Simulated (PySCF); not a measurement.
Choosing a molecule for a target property.

Each SMILES stands for a single optimised conformer of the isolated species, non-relativistic unless stated; the electronic structure was computed with PySCF and density fitting.

The conformers computed, where there is a choice (atom-mapped SMILES and torsion angles):
- `[H]/[N:4]=[C:3](\[CH:2]=[CH2:1])[CH2:5][C:6]#[C:7][SiH3:8]`: C1–C2–C3–N4 -19°, C2–C3–C5–C6 60°
- `[F:1][C@@H:2]1[CH2:3][C@H:4]1[O:5][C:6]([F:7])([F:8])[F:9]`: C3–C4–O5–C6 152°, C4–O5–C6–F7 177°

The conformers of `N#CC[C@@H]1C=CC[SiH2]1`, `C#C[C@@H]1CN[SiH2]N1` and `F/C=P/C1=CCCC1` aren't listed.

Question: Wanted: electronic spatial extent ⟨r²⟩ about the centre of nuclear charge between 1000 bohr² and 1230 bohr² (CAM-B3LYP/def2-SVPD) and lowest triplet excitation (Tamm–Dancoff) above 3.3 eV (TDA CAM-B3LYP/def2-SVPD), at GFN2-xTB geometries. Which candidate meets both?
A. `CC1=C[SiH2]C=C[SiH2]1`
B. `C=C1C=CC[Si@H]1[SiH3]`
C. `C1(=O)OCCO1`
D. `C=C/C(CC#C[SiH3])=N\[H]`

Answer: A. Computed values:
| species | electronic spatial extent ⟨r²⟩ about the centre of nuclear charge | lowest triplet excitation (Tamm–Dancoff) |
| --- | --- | --- |
| C1(=O)OCCO1 | 455 bohr² | 6.69 eV |
| CC1=C[SiH2]C=C[SiH2]1 | 1204 bohr² | 4.12 eV |
| C=C1C=CC[Si@H]1[SiH3] | 1248 bohr² | 3.15 eV |
| C=C/C(CC#C[SiH3])=N\[H] | 1835 bohr² | 3.54 eV |

Question: Wanted: dipole moment between 1 D and 4 D (CAM-B3LYP/def2-SVPD) and HOMO–LUMO gap below 10 eV (CAM-B3LYP/def2-SVPD), at GFN2-xTB geometries. Which candidate meets both?
A. `O=C1OCCO1`
B. `F[C@@H]1C[C@H]1OC(F)(F)F`
C. `C1C[Si@H](C(=C)C=1)[SiH3]`
D. `C(=N\[H])(/CC#C[SiH3])C=C`

Answer: D. Computed values:
```csv
species,dipole moment,HOMO–LUMO gap
C1C[Si@H](C(=C)C=1)[SiH3],0.64 D,7.99 eV
C(=N\[H])(/CC#C[SiH3])C=C,2.21 D,8.44 eV
F[C@@H]1C[C@H]1OC(F)(F)F,2.38 D,11.51 eV
O=C1OCCO1,5.66 D,11.05 eV
```

Question: Wanted: lowest singlet excitation between 6.4 eV and 7 eV (TDDFT CAM-B3LYP/def2-SVPD) and HOMO energy below -8 eV (CAM-B3LYP/def2-SVPD), at GFN2-xTB geometries. Which candidate meets both?
A. `F/C=P/C1=CCCC1`
B. `C1OC(=O)OC1`
C. `C#C[C@@H]1CN[SiH2]N1`
D. `F[C@@H]1C[C@H]1OC(F)(F)F`
E. `N#CC[C@@H]1C=CC[SiH2]1`

Answer: E. Computed values:
| species | lowest singlet excitation | HOMO energy |
| --- | --- | --- |
| F/C=P/C1=CCCC1 | 4.83 eV | -7.80 eV |
| C#C[C@@H]1CN[SiH2]N1 | 5.95 eV | -8.12 eV |
| N#CC[C@@H]1C=CC[SiH2]1 | 6.85 eV | -8.85 eV |
| C1OC(=O)OC1 | 7.15 eV | -10.27 eV |
| F[C@@H]1C[C@H]1OC(F)(F)F | 8.02 eV | -10.15 eV |

Run times: 8 timed runs behind this (TDDFT CAM-B3LYP/def2-SVPD; inputs of 10 to 17 atoms) took 9.1 to 85 s of wall time each (median 54 s), on one thread of various Arm Neoverse processors (where recorded). Some hosts were shared with other jobs.
